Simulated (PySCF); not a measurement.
Al2(mu-NH2)2(F)4 (Al₂F₄H₄N₂), SMILES [NH2][Al]([F])[F].[NH2][Al]([F])[F] (of the two monomers; the molecule is their bridged dimer), neutral, multiplicity 1.

The structure is a stationary point at B3LYP-D3(BJ)/def2-SVP. The isomer is the one that the SMILES or the coordinates give; other isomers of the formula were not compared. One conformer was computed; it need not be the lowest.

Computed with PBE0/def2-TZVP in PySCF.

The molecule is in vacuum.

```
Item                                                                                                              Value
---------------------------------------------------------------------------------------------  ------------------------
total energy                                                                                         -996.15688 hartree
point group                                                                                                         D2h
highest occupied level                                                                                        -10.04 eV
lowest empty level                                                                                             -0.53 eV
orbital gap                                                                                                     9.51 eV
dipole moment                                                                                                    0.00 D
quadrupole, principal values (traceless, Buckingham form, about the centre of nuclear charge)  -20.75, -7.48, 28.24 D·Å
```
